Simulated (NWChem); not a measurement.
```
                  SMILES  formula  geometry optimised at
-  ---------------------  -------  ---------------------
A                 N#CCCC    C4H7N    PBE-D3(BJ)/def2-SVP
B          [CH3][AlH][I]   CH4AlI          PBE0/def2-SVP
C  [Au]([SH])<-[C-]#[O+]   CHAuOS    PBE-D3(BJ)/def2-SVP
D             [InH2][SH]    InH3S          PBE0/def2-SVP
```

**Question.** Rank by dipole moment, lowest first, as NWChem gives it at B3LYP/def2-SVP; def2 core potentials past Kr. Flexible species stand in one conformer each, which need not be the lowest.

**Answer.** D (1.50 D), B (1.84 D), C (2.89 D), A (3.98 D)
